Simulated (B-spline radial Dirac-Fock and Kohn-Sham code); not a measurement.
How the binding energies of Bh³⁵⁺ add up

System: the Bh³⁵⁺ ion, [Xe] 4f14 5d4 (predicted ground configuration); nuclear rms radius 5.9733 fm (A = 270).

Input of the calculation (task.json; shells as n, l, electrons):

```json
{"items": [{
  "Z": 107,
  "q": 35,
  "cfg": [[1, 0, 2], [2, 0, 2], [2, 1, 6], [3, 0, 2], [3, 1, 6], [3, 2, 10], [4, 0, 2], [4, 1, 6], [4, 2, 10], [4, 3, 14], [5, 0, 2], [5, 1, 6], [5, 2, 4]],
  "A": 270,
  "rrms": 5.9733,
  "do": ["binding"]
}]}
```

Run with: `python xray_run.py task.json out`

These are calculated numbers from an atomic code on a B-spline grid; the model is Dirac-Fock (average of configuration) total-energy differences with a finite nucleus, the Breit interaction including its frequency dependence, and self-energy and vacuum-polarisation corrections. Electron correlation is not included. Energies are counted from the vacuum level.

All terms are in eV, carry their sign (relaxation lowers the binding energy) and add up to the binding energy; ⟨r⟩ is the mean radius of the orbital in the initial state.

| subshell | −ε (Koopmans) | relaxation | Breit | self-energy | vacuum polarisation | binding energy | ⟨r⟩ (bohr) |
| --- | --- | --- | --- | --- | --- | --- | --- |
| K | 171364.7 | -104.87 | -829.00 | -655.07 | 210.11 | 169985.9 | 0.011 |
| L1 | 35178.1 | -55.38 | -113.06 | -120.58 | 38.57 | 34927.7 | 0.044 |
| L2 | 34147.4 | -62.72 | -187.81 | -22.04 | 8.06 | 33882.8 | 0.035 |
| L3 | 25750.1 | -52.50 | -85.86 | -11.02 | -1.03 | 25599.7 | 0.047 |
| M1 | 10213.7 | -25.98 | -24.42 | -28.16 | 9.28 | 10144.5 | 0.116 |
| M2 | 9734.1 | -28.01 | -40.35 | -5.93 | 2.17 | 9662.0 | 0.107 |
| M3 | 7704.8 | -22.82 | -17.50 | -3.18 | -0.33 | 7661.0 | 0.129 |
| M4 | 6972.5 | -26.90 | -16.82 | 1.48 | -0.37 | 6929.8 | 0.111 |
| M5 | 6608.2 | -25.34 | -11.37 | 0.63 | -0.34 | 6571.8 | 0.117 |
| N1 | 3655.4 | -7.69 | -6.64 | -8.01 | 2.67 | 3635.7 | 0.247 |
| N2 | 3426.1 | -8.05 | -10.84 | -1.56 | 0.61 | 3406.2 | 0.243 |
| N3 | 2844.7 | -5.90 | -4.23 | -0.81 | -0.12 | 2833.7 | 0.282 |
| N4 | 2488.7 | -6.51 | -3.69 | 0.47 | -0.12 | 2478.8 | 0.274 |
| N5 | 2388.9 | -5.94 | -2.25 | 0.24 | -0.11 | 2380.9 | 0.285 |
| N6 | 1925.4 | -7.16 | -1.02 | 0.48 | -0.10 | 1917.6 | 0.264 |
| N7 | 1896.6 | -6.84 | -0.35 | 0.37 | -0.09 | 1889.7 | 0.268 |
| O1 | 1648.9 | -1.18 | -2.17 | -2.55 | 0.85 | 1643.9 | 0.477 |
| O2 | 1540.3 | -1.22 | -3.36 | -0.47 | 0.19 | 1535.4 | 0.482 |
| O3 | 1355.4 | -0.84 | -1.31 | -0.25 | -0.04 | 1352.9 | 0.543 |
| O4,5 | 1180.6 | -0.75 | -0.80 | 0.11 | -0.04 | 1179.2 | 0.575 |

For the deepest level, K (1s), the Breit terms make up -0.488 % of the binding energy, QED -0.262 % and orbital relaxation -0.062 %.

Going to the tabulated ground configuration of the next ion removes an electron from O4,5 (5d), computed at 1179.2 eV. NIST lists 1197 ± 5 eV as the ionisation energy of this species (theoretical), +17.85 eV from the computed value. Where a p, d or f shell is open in either ion the computed value averages over both j values and all terms, while the table refers to the lowest levels; that difference holds spin-orbit splitting (largest in heavy or highly charged ions), term energies where several electrons share open shells, and correlation, and it can reach 10 % or more.
